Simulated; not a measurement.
Reaction (homolysis of the B–Sn bond): `[BH2][SnH2][C]#C` → `[BH2]`• + `C#[C][SnH2]`•

Program: an electronic-structure code. Geometries: PBE0-D4/def2-TZVP. ΔE: electronic, gas phase. CBS: MP2 limit from def2 TZ/QZ plus the TZ coupled-cluster correction, frozen cores. This one scheme is used for every species. Functionals use def2-TZVPP. HSE06 is defined as in plane-wave codes. No spin–orbit coupling; open shells (•) take unrestricted orbitals. def2 core potentials past Kr. For Sn outer-core shells are correlated without core-valence functions, which leaves a few kJ/mol of doubt a bond.

`[BH2][SnH2][C]#C`:

```xyz
9

B     0.698   -1.942   -0.081
Sn   -0.345   -0.108   -0.839
C    -0.280    1.434    0.570
C    -0.225    2.304    1.405
H     0.751   -2.919   -0.765
H     1.204   -1.960    0.998
H    -1.998   -0.390   -1.167
H     0.374    0.507   -2.260
H    -0.179    3.076    2.138
```

`[BH2]`•:

```xyz
3

B    -0.307   -0.116    0.085
H     0.160   -0.588   -0.904
H     0.147    0.705    0.819
```

`C#[C][SnH2]`•:

```xyz
6

C    -1.450   -0.542   -1.049
C    -0.517   -0.105   -0.416
Sn    1.066    0.822    0.565
H    -2.271   -0.947   -1.595
H     0.691    0.867    2.237
H     2.482   -0.094    0.258
```

| level | ΔE (kcal/mol) |
| --- | --- |
| PBE-D4 | 73.2 |
| PBE0-D4 | 73.4 |
| ωB97X-V | 77.5 |
| ωB97M-V | 76.1 |
| BLYP | 67.7 |
| HSE06 | 72.3 |
| HF/def2-TZVPP | 52.1 |
| CCSD/CBS(def2) | 76.4 |

**Question.** What does CCSD(T)/CBS give? (Estimate.)

**Answer.** Computed: +78.0 kcal/mol. The listed levels differ from it by -4.8, -4.6, -0.5, -1.9, -10.3, -5.7, -25.9, -1.6 kcal/mol.

Largest T1 diagnostic among the species: 0.019.

Leaving LDA and LC-ωPBE aside and taking each functional with its dispersion term where it has one, the values, not all of them listed here, spread over 7.8 kcal/mol, from r2SCAN-D4 to ωB97X-V. LDA lies +12.1 kcal/mol from PBE without D4, its usual overbinding. The D4 term adds +1.9 kcal/mol with B3LYP and +1.0 kcal/mol with PBE0; it sums over pairs of atoms, weighted by their polarisabilities, and B3LYP, whose exchange is more repulsive, gets the larger term.

B3LYP here is the variant with VWN-RPA as its local correlation; programs differ in this.

CCSD(T)/CBS has its own doubt, a few kJ/mol and more with outer-core shells, so smaller differences from it don't rank the levels.

Wall-clock times of runs on species here (3 to 9 atoms): LC-wPBE/def2-TZVPP single point (2 runs), 0.81 to 2.5 s each; PBE0-D4/def2-TZVPP single point (3 runs), 0.81 to 3.5 s each; wB97X-V/def2-TZVPP single point (3 runs), 1.7 to 11 s each; B97M-V/def2-TZVPP single point (3 runs), 2.6 to 12 s each; PBE0-D4/def2-TZVP relaxation (3 runs), 2.3 to 26 s each; CCSD(T)/def2-TZVPP single point (3 runs), 1.4 s to 2.2 min each. They ran on 2 threads of AMD EPYC 7R13 or Arm Neoverse V2 (where recorded). Some hosts were shared with other jobs. The program was a development build.
